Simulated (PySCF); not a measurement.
**Trend along the sixth-period p block: MO molecules**

CCSD(T) with triple-zeta basis sets in PySCF, for the lowest determinant that a PBE0 search found; no spin–orbit coupling. De refers to high-spin ground-configuration atoms.

```json
{"M": "Tl", "basis": "x2c-TZVPPall", "reference, frozen orbitals": "UHF, 35", "state (unpaired electrons)": "doublet (π ↑)", "Re (Å)": "2.184", "ωe (cm⁻¹)": "458", "De (eV)": "2.98"}
{"M": "Pb", "basis": "x2c-TZVPPall", "reference, frozen orbitals": "RHF, 35", "state (unpaired electrons)": "singlet (closed shell)", "Re (Å)": "1.929", "ωe (cm⁻¹)": "729", "De (eV)": "4.82"}
{"M": "At", "basis": "def2-TZVPP", "reference, frozen orbitals": "UHF, 5", "state (unpaired electrons)": "doublet (π ↑)", "Re (Å)": "1.990", "ωe (cm⁻¹)": "610", "De (eV)": "2.02"}
```

The shortest bond is that of PbO (1.929 Å), the longest that of TlO (2.184 Å). PbO is bound most strongly (4.82 eV) and AtO least (2.02 eV).

The rows differ in basis set, which adds steps of its own.

Relativity is treated differently too: Tl spin-free X2C; Pb spin-free X2C; At scalar-relativistic core potentials.

The state changes along the series, so neighbouring rows are not always alike in their bonding.

Correlated steps freeze the inner cores (5 to 35 orbitals); shallow outer-core shells are correlated. These are scalar-relativistic numbers at best; spin–orbit coupling would shift them, the dissociation energy most. Where the molecule has an RHF reference, its open-shell atoms are computed with UHF. The CCSD T1 diagnostic is raised in AtO, PbO, a sign that a single reference may not be enough there. States were picked by a PBE0 search and need not be the measured ground states.
